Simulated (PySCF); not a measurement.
Isomers of C6H11ClSi, mass 146.032 u with the commonest isotopes. Method: PBE0/pcSseg-1 in PySCF (dipole) on a GFN2-xTB geometry, gas phase. One conformer each, none proved a minimum here; rigid rotors.

Question: Order these by radius of gyration √(Σ m r²/M), largest first.
A. `[CH2:1]=[C:2]1[CH2:3][C@@H:4]([CH3:5])[CH2:6][Si@@H:7]1[Cl:8]` with C1–C2–C3–C4 -146°, C2–C3–C4–C5 -170°, C3–C4–C6–Si7 39°, C4–C6–Si7–Cl8 98°
B. `[CH2:1]=[C:2]1[CH2:3][CH2:4][CH2:5][CH2:6][Si@@H:7]1[Cl:8]` with C1–C2–C3–C4 -125°, C2–C3–C4–C5 -68°, C3–C4–C5–C6 71°, C4–C5–C6–Si7 -57°
C. `[CH2:1]=[C:2]([CH3:3])[Si@H:4]([Cl:5])/[CH:6]=[CH:7]\[CH3:8]` with C1–C2–Si4–Cl5 118°, C2–Si4–C6–C7 -68°
D. `[CH3:1][CH2:2][CH2:3][C:4]1=[CH:5][SiH2:6][C@H:7]1[Cl:8]` with C1–C2–C3–C4 -64°, C2–C3–C4–C5 118°

Answer: C (2.247 Å), D (2.218 Å), A (2.174 Å), B (2.119 Å).

Question: Order these by rotational constant B, largest first.
A. `[CH2:1]=[C:2]([CH3:3])[Si@H:4]([Cl:5])/[CH:6]=[CH:7]\[CH3:8]` with C1–C2–Si4–Cl5 118°, C2–Si4–C6–C7 -68°
B. `[CH3:1][C:2]1=[CH:3][SiH2:4][C@@H:5]1[CH2:6][CH2:7][Cl:8]` with Si4–C5–C6–C7 81°, C5–C6–C7–Cl8 -58°
C. `[CH3:1][CH2:2][CH2:3][C:4]1=[CH:5][SiH2:6][C@H:7]1[Cl:8]` with C1–C2–C3–C4 -64°, C2–C3–C4–C5 118°
D. `[CH2:1]=[C:2]=[C:3]([CH3:4])[Si@@H:5]([Cl:6])[CH2:7][CH3:8]` with C2–C3–Si5–Cl6 -119°, C3–Si5–C7–C8 66°

Answer: D (1120 MHz), A (1073 MHz), C (1025 MHz), B (931.3 MHz).

Question: Order these by rotational constant A, largest first.
A. `[CH3:1][C:2]1=[CH:3][SiH2:4][C@@H:5]1[CH2:6][CH2:7][Cl:8]` with Si4–C5–C6–C7 81°, C5–C6–C7–Cl8 -58°
B. `[CH2:1]=[C:2]([CH3:3])[Si@H:4]([Cl:5])/[CH:6]=[CH:7]\[CH3:8]` with C1–C2–Si4–Cl5 118°, C2–Si4–C6–C7 -68°
C. `[CH2:1]=[C:2]1[CH2:3][C@@H:4]([CH3:5])[CH2:6][Si@@H:7]1[Cl:8]` with C1–C2–C3–C4 -146°, C2–C3–C4–C5 -170°, C3–C4–C6–Si7 39°, C4–C6–Si7–Cl8 98°
D. `[CH3:1][CH2:2][CH2:3][C:4]1=[CH:5][SiH2:6][C@H:7]1[Cl:8]` with C1–C2–C3–C4 -64°, C2–C3–C4–C5 118°
E. `[CH2:1]=[C:2]=[C:3]([CH3:4])[Si@@H:5]([Cl:6])[CH2:7][CH3:8]` with C2–C3–Si5–Cl6 -119°, C3–Si5–C7–C8 66°
F. `[CH2:1]=[C:2]1[CH2:3][CH2:4][CH2:5][CH2:6][Si@@H:7]1[Cl:8]` with C1–C2–C3–C4 -125°, C2–C3–C4–C5 -68°, C3–C4–C5–C6 71°, C4–C5–C6–Si7 -57°

Answer: A (2504 MHz), F (2143 MHz), C (2080 MHz), D (1833 MHz), B (1627 MHz), E (1488 MHz).

```json
{"SMILES": "CCCC1=C[SiH2][C@H]1Cl", "point group": "C1", "Ia (u·Å²)": "275.75", "Ib (u·Å²)": "493.27", "Ic (u·Å²)": "667.65", "κ": "-0.50", "μa (D)": "1.39", "μb (D)": "1.64", "μc (D)": "0.21"}
{"SMILES": "CC1=C[SiH2][C@@H]1CCCl", "point group": "C1", "Ia (u·Å²)": "201.83", "Ib (u·Å²)": "542.68", "Ic (u·Å²)": "713.33", "κ": "-0.75", "μa (D)": "1.02", "μb (D)": "2.30", "μc (D)": "0.09"}
{"SMILES": "C=C(C)[Si@H](Cl)/C=C\\C", "point group": "C1", "Ia (u·Å²)": "310.68", "Ib (u·Å²)": "470.87", "Ic (u·Å²)": "693.47", "κ": "-0.23", "μa (D)": "2.19", "μb (D)": "1.39", "μc (D)": "0.22"}
{"SMILES": "C=C1C[C@@H](C)C[Si@@H]1Cl", "point group": "C1", "Ia (u·Å²)": "242.98", "Ib (u·Å²)": "490.10", "Ic (u·Å²)": "647.46", "κ": "-0.61", "μa (D)": "1.78", "μb (D)": "0.35", "μc (D)": "0.51"}
{"SMILES": "C=C=C(C)[Si@@H](Cl)CC", "point group": "C1", "Ia (u·Å²)": "339.71", "Ib (u·Å²)": "451.10", "Ic (u·Å²)": "680.54", "κ": "0.01", "μa (D)": "1.74", "μb (D)": "0.49", "μc (D)": "0.46"}
{"SMILES": "C=C1CCCC[Si@@H]1Cl", "point group": "C1", "Ia (u·Å²)": "235.82", "Ib (u·Å²)": "448.43", "Ic (u·Å²)": "626.84", "κ": "-0.52", "μa (D)": "2.18", "μb (D)": "0.19", "μc (D)": "0.12"}
```

Timing: 6 timed runs behind this (PBE0/pcSseg-1 NMR shielding; inputs of 19 atoms) needed 50 to 98 s of wall time each (median 74 s), on one thread of various AMD EPYC, Arm Neoverse and Intel Xeon processors. The hosts were shared, so the times are rough.
